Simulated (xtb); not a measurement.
Al2Br2Cl4, singlet, geometry from GFN2-xTB (such geometries of metal compounds can be far from the true shape); GFN2-xTB run with xtb 6.7.1.

xtb was given this input:
```
$ xtb mol.xyz --gfn 2 --acc 1000 --json

# file mol.xyz
8

Al     1.71715213     0.00333849    -0.11548338
Al    -1.68837501    -0.00361759     0.12500865
Br    -0.02291585     1.78139618    -0.45752693
Cl     2.08897660     0.00004350     1.87081272
Cl     2.81622403     0.01114722    -1.80459514
Br    -0.01360795    -1.78373263    -0.45021681
Cl    -1.77749826     0.00983099     2.14378603
Cl    -3.01360150    -0.01850979    -1.39326023
```

Q: What does xtb print? Leave out banner, timings and long lists.

A: 
```
   ID    Z sym.   atoms
    1   13 Al     1, 2
    2   35 Br     3, 6
    3   17 Cl     4, 5, 7, 8

           -------------------------------------------------
          |                Calculation Setup                |
           -------------------------------------------------

           -------------------------------------------------
          |                 G F N 2 - x T B                 |
           -------------------------------------------------

          ...................................................
          :                      SETUP                      :
          :.................................................:
          :  # basis functions                  80          :
          :  # atomic orbitals                  72          :
          :  # shells                           24          :
          :  # electrons                        48          :
          :  max. iterations                   250          :
          :  Hamiltonian                  GFN2-xTB          :
          :  restarted?                      false          :
          :  GBSA solvation                  false          :
          :  PC potential                    false          :
          :  electronic temp.          300.0000000     K    :
          :  accuracy                 1000.0000000          :
          :  -> integral cutoff          0.2000000E+02      :
          :  -> integral neglect         0.1000000E-04      :
          :  -> SCF convergence          0.1000000E-02 Eh   :
          :  -> wf. convergence          0.1000000E+00 e    :
          :  Broyden damping             0.4000000          :
          :  net charge                          0          :
          :  unpaired electrons                  0          :
          ...................................................

 iter      E             dE          RMSdq      gap      omega  full diag
   1    -28.8434462 -0.288434E+02  0.198E+01    7.19       0.0  T
   2    -28.9798960 -0.136450E+00  0.108E+01    6.60       1.0  T
   3    -29.0011335 -0.212375E-01  0.554E+00    6.09       1.0  T
   4    -29.0067804 -0.564691E-02  0.184E+00    5.98       1.0  T
   5    -29.0097720 -0.299158E-02  0.112E+00    6.27       1.0  T
   6    -29.0106136 -0.841612E-03  0.794E-01    6.06       1.0  T
   7    -29.0089888  0.162480E-02  0.109E+00    6.32       1.0  T
   8    -29.0127297 -0.374090E-02  0.419E-01    6.13       1.0  T
[...]
         :: total energy             -28.953687698470 Eh    ::
[...]
     1  13 Al       3.151     0.387    92.949    19.646
     2  13 Al       3.151     0.387    92.955    19.647
     3  35 Br       1.575    -0.109   188.043    22.110
     4  17 Cl       0.773    -0.140   103.347    15.551
     5  17 Cl       0.773    -0.139   103.334    15.550
     6  35 Br       1.575    -0.108   188.041    22.110
     7  17 Cl       0.773    -0.140   103.347    15.551
     8  17 Cl       0.773    -0.139   103.339    15.550

 Mol. C6AA /au·bohr⁶  :       7518.392874
 Mol. C8AA /au·bohr⁸  :     440440.473933
 Mol. α(0) /au        :        145.714993

Wiberg/Mayer (AO) data.
largest (>0.10) Wiberg bond orders for each atom

 ---------------------------------------------------------------------------
     #   Z sym  total        # sym  WBO       # sym  WBO       # sym  WBO
 ---------------------------------------------------------------------------
     1  13 Al   4.027 --     5 Cl   1.337     4 Cl   1.330     6 Br   0.613
                             3 Br   0.612     2 Al   0.113
     2  13 Al   4.028 --     8 Cl   1.337     7 Cl   1.330     3 Br   0.613
                             6 Br   0.612     1 Al   0.113
     3  35 Br   1.427 --     2 Al   0.613     1 Al   0.612
     4  17 Cl   1.481 --     1 Al   1.330
     5  17 Cl   1.481 --     1 Al   1.337
     6  35 Br   1.427 --     1 Al   0.613     2 Al   0.612
     7  17 Cl   1.481 --     2 Al   1.330
     8  17 Cl   1.481 --     2 Al   1.337
 ---------------------------------------------------------------------------

Topologies differ in total number of bonds
Writing topology from bond orders to xtbtopo.mol

molecular dipole:
                 x           y           z       tot (Debye)
 q only:       -0.000      -0.001      -0.024
   full:        0.046       0.001       0.646       1.646
molecular quadrupole (traceless):
                xx          xy          yy          xz          yz          zz
 q only:        0.412      -0.018       3.001      -0.276      -0.014      -3.414
  q+dip:        7.952       0.054     -14.287      -0.092       0.044       6.336
   full:       11.149       0.040     -11.525      -0.742       0.023       0.376

           -------------------------------------------------
          | TOTAL ENERGY              -28.953687698470 Eh   |
          | GRADIENT NORM               0.000271649439 Eh/α |
          | HOMO-LUMO GAP               6.163722415614 eV   |
           -------------------------------------------------

normal termination of xtb
```
